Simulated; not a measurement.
Values are calculated unless marked as measured or tabulated.
Ac LXVII, configuration [Ar] 3d5 (the NIST ground configuration).

Code: a radial shooting solver on a logarithmic mesh with Libxc functionals. Model: scalar-relativistic Kohn-Sham, LB94 model potential, spin-polarised, spherical densities, finite nucleus; open shells are filled with parallel spins first (spin-orbit coupling, left out, can overturn this in heavy ions); Fermi nuclear charge, rms radius 5.6697 fm.

Energy parts (eV):
part                   energy
kinetic             685816.85
electron-nucleus  -1325826.48
Hartree              70985.40
(The LB94 potential has no energy functional, so no total or exchange-correlation energy is given.)

Orbitals (lengths in bohr, moments of r in powers of bohr; <r^-3> diverges for s and p1/2; r(90%) holds 90 % of the orbital's charge):
orbital	occ.	eigenvalue (eV)	r(90%)	<r^-3>
1s up	1	-112211.5	0.0264	-
1s down	1	-112212.5	0.0264	-
2s up	1	-24621.57	0.0932	-
2s down	1	-24620.40	0.0931	-
2p up	3	-21470.51	0.0901	41960
2p down	3	-21470.10	0.0900	42010
3s up	1	-9300.609	0.218	-
3s down	1	-9263.680	0.219	-
3p up	3	-8401.112	0.224	11110
3p down	3	-8365.065	0.225	11060
3d up	5	-7674.389	0.207	1298
3d down	0	-7638.907	0.207	1302

The highest occupied level is 3d up at -7674.4 eV. For comparison, the ionisation energy in NIST's Atomic Spectra Database is 7600 eV (theoretical). In exact Kohn-Sham theory the highest level is minus the ionisation energy, but local and semilocal functionals leave it too shallow, through self-interaction and a potential that decays too fast; potentials with the right tail come closer. The density falls to 0.001 e/bohr^3 at r = 0.50 bohr.

Timing: the run behind this took 0.14 s of wall time on one thread (processor not recorded).
